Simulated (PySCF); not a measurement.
# Core-level binding energies of Cu(CO)(SeMe)

Cu(CO)(SeMe), C2H3CuOSe (singlet state).
Geometry (PBE0-D3(BJ)/def2-SVP, Å), atoms numbered from 1 in this order:
```xyz
8
C2H3CuOSe angstrom
Cu     0.482   -1.016    0.976
C      0.397   -1.156    2.798
O      0.337   -1.220    3.926
Se     0.621   -0.902   -1.264
C     -0.297    0.811   -1.569
H     -1.310    0.804   -1.148
H     -0.368    0.947   -2.657
H      0.276    1.646   -1.146
```

Method used: delta-SCF UKS SCAN, pcX-2 on the ionised atom (unc-x2c-TZVPall on a metal), pcseg-1 elsewhere, spin-free X2C (PySCF). These are vertical core ionisation energies against the vacuum level, from separate self-consistent calculations with and without the core hole.

List the computed XPS lines with their assignment.

```tsv
atom(s)	environment	level	binding energy (eV)	2p1/2 (eV)	count
Cu1	copper bonded to C and Se	Cu 2p3/2	939.28	959.93	1
C5	carbon bonded to Se and 3 H	C 1s	290.50	–	1
```

Which photon energy gives electrons from Cu 2p3/2 of Cu1 a kinetic energy of 150 eV, and what is their de Broglie wavelength?

hν = 939.28 + 150 = 1089.28 eV, recoil neglected; λ = 12.264 Å/√(E/eV) = 1.00 Å.

Give the binding energy of Cu 2p3/2 of Cu1 in hartree and in kJ/mol.

939.28 eV = 34.5179 Eh = 90627 kJ/mol.

The list is incomplete; no value stands for C 1s of C2 (hole states with ⟨S²⟩ of 1 or more are left out). For 2p shells one spin-free hole was relaxed; a mean-field spin–orbit operator and the ground-state splitting of the three 2p orbitals were then diagonalised within the shell. The shell's mean is (2 × 2p3/2 + 2p1/2)/3, and the degeneracies 2j + 1 give areas of 2:1. 2p1/2 minus 2p3/2 (ligand field included): Cu 20.66 eV. Satellites of the metal's 2p lines aren't described. No level of oxygen or selenium is listed. Geometry: PBE0-D3(BJ)/def2-SVP; no solvent, vibrations or thermal averaging. Metal 2p energies of this one-determinant scheme are less reliable than its 1s energies.

Time and hardware: the PySCF run behind this (8 atoms in its input) took 36 s (wall time) on one thread of Arm Neoverse V1, with a peak memory of 0.48 GiB. The host was shared with other jobs, which can slow a run.
